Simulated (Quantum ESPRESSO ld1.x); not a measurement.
The run below uses ld1.x (Quantum ESPRESSO 7.5).

```
 &input
    atom='Cr',
    iswitch=1,
    rel=2,
    dft='REVPBE',
    config='[He] 2s2 2p4',
    rel_dist='energy',
    verbosity='high',
    lsmall=.true.,
    prefix='ld1',
    max_out_wfc=37,
    file_charge='ld1.rho',
 /
```

Command: `OMP_NUM_THREADS=1 ld1.x < ld1.in > ld1.out`

Output (excerpt):

```
     Program LD1 v.7.5 starts

     --------------------------- All-electron run ----------------------------

     dirac relativistic calculation

     atomic number is 24.00
     dft =REVPBE   lsd =0 sic =0 latt =0  beta=0.20 tr2=1.0E-14
     Exchange-correlation= REVPBE
                           (   1   4   4   4   0   0   0)
     mesh =1973 r(mesh) =  99.28020 a.u. xmin = -8.00 dx = 0.00800
     1 Ry =  13.60569312 eV, c = 137.03599908

     n l j   nl                  e(Ry)          e(Ha)          e(eV)
     Spin orbit split results
     1 0 0.5 1S 1( 2.00)    -481.718544663    -240.859272331  -6554.1146903
     2 0 0.5 2S 1( 2.00)     -91.241034400     -45.620517200  -1241.3975143
     2 1 0.5 2P 1( 2.00)     -85.065566701     -42.532783350  -1157.3759959
     2 1 1.5 2P 1( 2.00)     -84.342871187     -42.171435594  -1147.5432225
     Averaged results
     1 0     1S 1( 2.00)    -481.718544663    -240.859272331  -6554.1146903
     2 0     2S 1( 2.00)     -91.241034400     -45.620517200  -1241.3975143
     2 1     2P 1( 4.00)     -84.583769692     -42.291884846  -1150.8208136

     final scf error:  7.2E-15 reached in  14 iterations

     Etot =   -1772.112475 Ry,    -886.056237 Ha,  -24110.818508 eV

     Ekin =    1797.188368 Ry,     898.594184 Ha,   24451.993417 eV
     Encl =   -3811.960309 Ry,   -1905.980154 Ha,  -51864.362157 eV
     Eh   =     304.986876 Ry,     152.493438 Ha,    4149.557839 eV
     Exc  =     -62.327409 Ry,     -31.163705 Ha,    -848.007606 eV
```

Run on one thread of a shared host, so times are rough (Intel(R) Xeon(R) Processor @ 2.60GHz): 0.52 s of CPU time, 0.73 s wall, 14 iterations on 1973 mesh points.
